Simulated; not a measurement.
Values are calculated unless marked as measured or tabulated.
Ionisation of the bohrium ion Bh+, [Rn] 5f14 6d4 7s2, to Bh2+, [Rn] 5f14 6d4 7s1, under several functionals. Scalar-relativistic Kohn-Sham, spin-unpolarised, spherical densities, point nucleus; a radial shooting solver on a logarithmic mesh with Libxc functionals.

| functional | E(Bh+) (hartree) | Exc (hartree) | IE (eV) | -e(HOMO) (eV) | <r> HOMO (bohr) | IE error (eV) |
|---|---|---|---|---|---|---|
| LDA (Slater exchange, Perdew-Zunger correlation) | -41548.8626 | -606.4860 | 19.238 | 13.237 | 2.047 | +1.738 |
| LDA (Slater exchange, VWN5 correlation) | -41548.8885 | -606.5121 | 19.232 | 13.238 | 2.047 | +1.732 |
| HCTH/407 | -41587.9124 | -645.9056 | 18.973 | 13.192 | 2.032 | +1.473 |
| LDA (Slater exchange, Perdew-Wang correlation) | -41548.8446 | -606.4677 | 19.231 | 13.235 | 2.047 | +1.731 |
| XLYP | -41572.2590 | -629.4127 | 18.876 | 12.841 | 2.057 | +1.376 |
| PW91 | -41571.6824 | -628.9004 | 18.997 | 13.034 | 2.050 | +1.497 |

NIST Atomic Spectra Database: 17.5 eV (semi-empirical). Closest: XLYP. The Delta-SCF values span 0.36 eV, the total energies 39.07 hartree. The highest occupied level is 6d. Spin polarisation and multiplet splitting are left out, so open shells lie too high by an amount that depends on their filling. Spin-orbit splitting is averaged out at the scalar-relativistic level.

Beside tabulated values, note that spin-unpolarised runs miss the spin-polarisation part of the exchange energy of open shells, and scalar-relativistic runs lack spin-orbit coupling.

Time and hardware: 12 timed runs behind this took 0.22 to 0.26 s of wall time each (median 0.24 s), on one thread (processor not recorded).
